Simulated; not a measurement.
The numbers below are computed, except where a source is named.
Fm IV, configuration [Rn] 5f10 7p1 (not the ground configuration). Code: a radial shooting solver on a logarithmic mesh with Libxc functionals. Model: scalar-relativistic Kohn-Sham, PBEsol, spin-unpolarised, spherical densities, point nucleus.

Radial electron density D(r) = 4 pi r^2 rho(r):

r (bohr),D(r) (e/bohr)
0.001529,56.64
0.001794,66.70
0.002106,77.79
0.002451,89.12
0.002876,101.5
0.003376,114.0
0.003961,125.7
0.004649,135.9
0.005455,143.7
0.006351,148.0
0.007453,148.9
0.008746,146.0
0.01026,140.3
0.01204,133.7
0.01413,129.2
0.01659,130.1
0.01931,138.1
0.02266,154.1
0.02659,174.6
0.0312,193.1
0.03662,201.7
0.04297,196.3
0.05003,180.9
0.05871,164.4
0.06889,160.4
0.08085,173.3
0.09487,191.9
0.1113,196.1
0.1296,177.1
0.1521,145.3
0.1785,127.0
0.2095,133.7
0.2458,146.7
0.2885,139.1
0.3358,108.8
0.3941,73.68
0.4625,55.24
0.5427,52.08
0.6369,50.20
0.7474,42.49
0.877,32.20
1.021,24.15
1.198,18.02
1.406,12.85
1.65,8.074
1.936,4.253
2.272,1.911
2.645,0.9052
3.104,0.5550
3.643,0.4187
4.275,0.2725
5.017,0.1298
5.887,0.04328
6.854,0.01044
8.043,0.001473
9.438,0.0001218

D(r) has 4 maxima, at r = 0.00710, 0.0372, 0.106, 0.256 bohr, and minima at 0.0151, 0.0662, 0.184 bohr, inside which lie 1.82, 10.74, 30.27 electrons.

The run behind this took 0.29 s of wall time on one thread (processor not recorded).
